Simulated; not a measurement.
This geometry of C2H3BF (7 atoms, charge 0, multiplicity 2) is a first-order saddle point.

All numbers below come from UKS B3LYP-D4/def2-SVP.

```xyz
7
Properties=species:S:1:pos:R:3
C -0.384 0.775 -0.877
B 0.277 -0.173 0.074
C 0.804 -1.272 0.702
F 1.307 -2.075 1.564
H -1.188 0.449 -1.550
H -0.521 0.438 0.840
H -0.294 1.858 -0.754
```

**Question.** Which two structures does it join? (They come from a converged band through this point; their orientation in space is the band's.)

**Answer.** Bonds broken: C1–H6. Bonds formed: C3–H6.

First end point:

```xyz
7
Properties=species:S:1:pos:R:3
C -0.552 0.768 -0.473
B 0.270 -0.351 0.189
C 0.976 -1.335 0.791
F 1.649 -2.267 1.363
H -1.068 0.429 -1.386
H -1.334 1.104 0.233
H 0.060 1.652 -0.718
```

Last end point:

```xyz
7
Properties=species:S:1:pos:R:3
C -0.316 0.819 -1.164
B -0.011 0.029 -0.046
C 0.262 -0.765 1.164
F 1.086 -1.816 1.153
H -0.748 0.404 -2.081
H -0.143 -0.569 2.165
H -0.131 1.899 -1.191
```

**Question.** How far does it lie above each of them?

**Answer.** 196.2 kJ/mol above the first and 243.6 kJ/mol above the second. This is the barrier of this one path; another mechanism may lie lower.

Time of the run: 6.7 min on 2 threads of Intel(R) Xeon(R) Platinum 8259CL CPU @ 2.50GHz (Skylake/Cascade Lake) (shared host), peak memory 0.21 GiB.
